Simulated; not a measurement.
ClCu, singlet, geometry from GFN2-xTB (such geometries of metal compounds can be far from the true shape).

The program was given this input:
Input:
```yaml
crystal:
  periodic: [false, false, false]
  atoms:
    - {symbol: Cu, position_ang: [-0.00000000, -0.00000000, -0.75781346]}
    - {symbol: Cl, position_ang: [0.00000000, 0.00000000, 1.29274060]}
basis:
  gaussian:
    orbitals: cc-pVDZ
hamiltonian:
  xc: pbe0
```

Q: Predict the number of basis functions from PBE0/cc-pVDZ.

A: 61

Q: Estimate the total energy that PBE0/cc-pVDZ returns for this input.

A: -2100.4049 Eh
